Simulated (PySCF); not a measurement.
Compound: Nb(C5H4Me)2I2, C12H14I2Nb (doublet state).
Bonds: Nb1–C2, Nb1–C4, Nb1–C5, Nb1–C6, Nb1–C7, Nb1–C15, Nb1–C17, Nb1–C18, Nb1–C19, Nb1–C20, Nb1–I28, Nb1–I29, C2–C3, C2–C4, C2–C7, C4–C5, C5–C6, C6–C7, C15–C16, C15–C17, C15–C20, C17–C18, C18–C19, C19–C20. Hydrogens: H8, H9, H10 on C3; H11 on C4; H12 on C5; H13 on C6; H14 on C7; H21, H22, H23 on C16; H24 on C17; H25 on C18; H26 on C19; H27 on C20.

Method: PySCF 2.14.0, PBE0-D3(BJ)/def2-SVP geometry optimisation, gas phase, def2 core potentials past Kr; unrestricted, density fitting, grid level 1; the optimiser is geomeTRIC in internal coordinates, started from a GFN2-xTB structure with every atom displaced at random (about 0.03 Å).

Step 0: E = -30405.1360 eV
```
atom  x, y, z in Å  |  force x, y, z in eV/Å
Nb1     0.2082   -0.0998    0.0129   -1.901   1.365  -0.376
C2      0.3043    0.2048    2.4578    1.470   0.261   0.813
C3      1.5077    0.2735    3.2653    2.757  -0.407   2.392
C4     -0.2976    1.3285    1.9092   -4.550  -2.030  -1.906
C5     -1.6191    0.8168    1.3635    3.343   1.472   1.564
C6     -1.6670   -0.5457    1.5945   -0.451  -1.827   0.257
C7     -0.4532   -0.9421    2.2730   -2.323   0.230  -1.376
H8      2.2557   -0.5654    3.0806   -1.011   0.591   0.156
H9      1.3033    0.2906    4.4102   -0.033  -0.252  -1.660
H10     2.1252    1.1821    3.1143   -0.466  -0.097  -0.287
H11    -0.1524    2.3554    2.0641    0.905   1.475   0.000
H12    -2.4139    1.4501    1.0610   -0.733   0.571  -0.748
H13    -2.5850   -1.1766    1.3772    1.387   0.507   0.200
H14    -0.3086   -1.9151    2.6785    0.556  -0.854   0.153
C15     0.2267   -0.3541   -2.4633    0.361   3.207  -0.093
C16     1.3925   -0.7764   -3.2567   -2.375  -2.316  -2.136
C17    -0.8132   -1.0701   -1.9259   -1.878  -2.747   0.336
C18    -1.8186   -0.2073   -1.3862    2.847  -1.380  -1.003
C19    -1.3523    1.0761   -1.6079   -3.404   3.793   1.324
C20    -0.1871    1.0615   -2.2658    3.416  -3.042  -0.970
H21     2.2627   -0.2807   -3.0552    2.663   1.712   0.845
H22     1.2164   -0.7196   -4.3678   -0.191   0.533   0.671
H23     1.5791   -1.8491   -3.1828    0.110  -0.291   0.611
H24    -0.9411   -2.1663   -2.0504    0.177   0.602   0.376
H25    -2.7269   -0.5454   -1.0437   -2.245  -0.593   1.083
H26    -1.9453    2.0431   -1.4272    0.941  -1.487   0.056
H27     0.4307    1.8350   -2.6179    0.648   1.449  -0.248
I28     2.5130    1.5390   -0.0729   -0.183  -0.147  -0.125
I29     1.8363   -2.2849    0.0920    0.160  -0.298   0.090
```

Step 1: E = -30406.5390 eV
```
atom  x, y, z in Å  |  force x, y, z in eV/Å
Nb1     0.1740   -0.0858    0.0028   -1.577   0.758  -0.337
C2      0.3041    0.2214    2.4369    0.951  -0.115   0.179
C3      1.5590    0.2560    3.2349    0.509   0.162   0.216
C4     -0.3568    1.3274    1.8426   -1.625  -0.071  -0.017
C5     -1.6096    0.8429    1.3258    0.860   0.668   0.707
C6     -1.6669   -0.5440    1.5560    0.156  -0.302   0.067
C7     -0.4772   -0.9375    2.2224   -0.741   0.056  -0.118
H8      2.2216   -0.5983    3.0316   -0.151  -0.093  -0.120
H9      1.3418    0.2451    4.3155   -0.161  -0.037  -0.004
H10     2.1566    1.1589    3.0450   -0.139   0.024  -0.134
H11    -0.1713    2.3953    1.9456    0.562  -0.117  -0.146
H12    -2.4047    1.4911    0.9582    0.076  -0.185  -0.215
H13    -2.5202   -1.1727    1.3213    0.052  -0.240  -0.089
H14    -0.2938   -1.9434    2.5959    0.277   0.039  -0.144
C15     0.2142   -0.3297   -2.4276   -0.056   1.145   0.133
C16     1.3926   -0.7777   -3.2027    0.126  -0.577  -0.515
C17    -0.8412   -1.1074   -1.8980   -0.502  -0.262  -0.002
C18    -1.8228   -0.2319   -1.3561    0.394  -0.650  -0.390
C19    -1.3776    1.1022   -1.5603   -0.328   0.191   0.120
C20    -0.1552    1.0584   -2.2243    1.257  -1.245  -0.254
H21     2.3049   -0.2268   -2.9394    0.003   0.038   0.064
H22     1.2057   -0.6536   -4.2860    0.005   0.171   0.107
H23     1.5768   -1.8551   -3.0658    0.058   0.140   0.192
H24    -0.9411   -2.1898   -1.9781    0.113   0.011   0.140
H25    -2.7726   -0.5857   -0.9595    0.013   0.255   0.117
H26    -1.9239    2.0152   -1.3378   -0.010   0.019   0.219
H27     0.4962    1.8686   -2.5533   -0.260   0.162   0.196
I28     2.4318    1.5328   -0.1232    0.185   0.070  -0.025
I29     1.8361   -2.3181    0.1085   -0.049  -0.017   0.055
```

Q: Estimate the geometry and energy of step 2. (The exact step hangs on the optimiser's Hessian estimate; all steps are aligned on step 1, rigid shifts and turns removed.)

A: E = -30406.7429 eV, largest force 1.375 eV/Å
```
atom  x, y, z in Å  |  force x, y, z in eV/Å
Nb1     0.1400   -0.0743    0.0022   -1.147   0.733  -0.195
C2      0.3027    0.2302    2.4261    0.390  -0.192  -0.171
C3      1.5846    0.2526    3.1895   -0.083   0.133  -0.128
C4     -0.3923    1.3319    1.8401   -0.182   0.303   0.535
C5     -1.6166    0.8549    1.3364   -0.272   0.113   0.121
C6     -1.6800   -0.5471    1.5455    0.128   0.121  -0.044
C7     -0.4950   -0.9260    2.2053   -0.029  -0.146   0.279
H8      2.1995   -0.6202    2.9399    0.067  -0.081  -0.038
H9      1.3741    0.2274    4.2662   -0.025   0.013   0.161
H10     2.1631    1.1570    2.9633    0.015  -0.005  -0.002
H11    -0.1514    2.3946    1.9060    0.327  -0.197  -0.114
H12    -2.4021    1.4942    0.9344    0.044  -0.158  -0.103
H13    -2.5107   -1.1969    1.2884   -0.006  -0.123  -0.050
H14    -0.2727   -1.9372    2.5449    0.150   0.067  -0.103
C15     0.2071   -0.3191   -2.4093    0.259  -0.264  -0.123
C16     1.4020   -0.7850   -3.1702    0.177  -0.003   0.085
C17    -0.8571   -1.1175   -1.8942   -0.017   0.107  -0.115
C18    -1.8303   -0.2423   -1.3615   -0.156  -0.216  -0.117
C19    -1.3834    1.1014   -1.5418    0.137  -0.365  -0.052
C20    -0.1415    1.0397   -2.1957    0.494  -0.016  -0.059
H21     2.3044   -0.2210   -2.8673   -0.173  -0.119  -0.074
H22     1.2385   -0.6316   -4.2479    0.015   0.009  -0.046
H23     1.5901   -1.8535   -2.9952    0.016   0.061   0.011
H24    -0.9359   -2.1997   -1.9516    0.068  -0.077   0.052
H25    -2.7839   -0.5814   -0.9494    0.140   0.236   0.007
H26    -1.9164    2.0104   -1.2885   -0.058   0.106   0.142
H27     0.5095    1.8630   -2.4952   -0.234   0.060   0.137
I28     2.4358    1.5651   -0.1275   -0.033  -0.073   0.004
I29     1.7983   -2.3117    0.1375   -0.015  -0.027   0.003
```

The energy changes by -0.2039 eV. The first-order estimate −F·Δx gives -0.3236 eV and the mean of the old and new forces, exact on a quadratic surface, -0.2041 eV. The step makes an angle of 72° with the force vector and moves no atom by more than 0.097 Å.

What follows is the cost of the whole optimisation. On one thread, Arm Neoverse V1 (aarch64), no GPU, shared host, this took 85 min and 2.1 GiB of memory at its peak.
